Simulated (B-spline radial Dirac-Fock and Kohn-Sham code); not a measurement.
ΔSCF core binding energies without Breit or QED terms, calculated with a radial atomic solver.

A sound run for the free protactinium atom, [Rn] 5f2 6d1 7s2: The ground state converged in 12 iterations, with total energy -27274.23087 Ha, virial ratio 1.82281 and highest orbital energy -4.96 eV. ΔSCF binding energies: K (1s) 113306.5 eV, L3 (2p3/2) 16791.3 eV, M5 (3d5/2) 3453.2 eV.

A second run, with one unsound setting: The ground state converged in 12 iterations, with total energy -27269.87486 Ha, virial ratio 1.82279 and highest orbital energy -5.03 eV. ΔSCF binding energies: K (1s) 113304.9 eV, L3 (2p3/2) 16793.8 eV, M5 (3d5/2) 3456.1 eV.

```
iter   energy (Ha)        error
   1   -27265.87094477  3.42e+00
   2   -27268.82361076  1.89e-01
   3   -27269.74325616  7.17e-02
   4   -27269.85343567  2.99e-02
   5   -27269.87168341  8.70e-03
   6   -27269.87442503  3.32e-03
   7   -27269.87476723  1.06e-03
   8   -27269.87483319  6.71e-04
   9   -27269.87486099  1.30e-04
  12   -27269.87486170  6.66e-07
```

Q: Which fault fits the second run best?
A. spline order too low
B. overfilled shell
C. too few iterations
D. tolerance below the noise

A: A. The input had order = 3: order is too low for an accurate radial basis.
